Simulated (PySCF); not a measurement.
# Simulated characterisation data

PySCF 2.14.0 with density-fitted response routines calculation with shielding tensors at PBE0/pcSseg-1 (GIAO) and GFN2-xTB structure; single conformer, non-relativistic Hamiltonian, no solvent, equivalent nuclei averaged.

Scale: $^{1}$H (σref 31.72) and $^{13}$C (σref 186.93) against TMS (reference shieldings calculated alike). Where no couplings were computed, multiplicities follow the n + 1 count of equivalent neighbours, and m marks all less simple cases (inequivalent or close neighbours, rings, F or P nearby). Shifts are as computed. Against solution values, carbons near 30 ppm lie about +3 ppm off and those near 130 ppm about +5 ppm. Of 1211 compounds with measured shifts, 218 miss one by over three times the rms of a fit or turn the order of signals round; such compounds aren't used in these exercises.

**1.** SMILES C#C[Si@]1(C)C[C@@H](CC#N)C1, C8H11NSi. $^{1}$H NMR (400 MHz, computed): δ 2.66 (m, 1H), 2.38 (d, 2H), 2.09 (s, 1H), 1.75 (m, 2H), 1.66 (m, 2H), 0.56 (s, 3H). $^{13}$C{$^{1}$H} NMR (computed): δ 124.7 (C), 104.5 (CH), 91.4 (C), 28.6 (CH), 28.2 (CH2), 23.8 (CH2), 0.3 (CH3).

**2.** SMILES c1ccc([C@@H]2CC[SiH2]2)nc1, C8H11NSi. $^{1}$H NMR (400 MHz, computed): δ 8.93 (d, 1H), 7.70 (m, 1H), 7.08 (d, 1H), 7.07 (m, 1H), 5.05 (m, 1H), 4.85 (m, 1H), 3.27 (m, 1H), 3.17 (m, 1H), 2.77 (m, 1H), 1.59 (m, 1H), 1.48 (m, 1H). $^{13}$C{$^{1}$H} NMR (computed): δ 173.3, 156.0, 142.0, 125.1, 123.7, 39.6, 31.5, 6.1.

Of two timed runs behind this (PBE0/pcSseg-1 NMR shielding; inputs of 21 atoms), the shorter needed 1.9 min of wall time and the longer 2.8 min, on one thread of Arm Neoverse N1 or Intel Xeon at 2.5 GHz. The hosts were shared, so the times are rough.
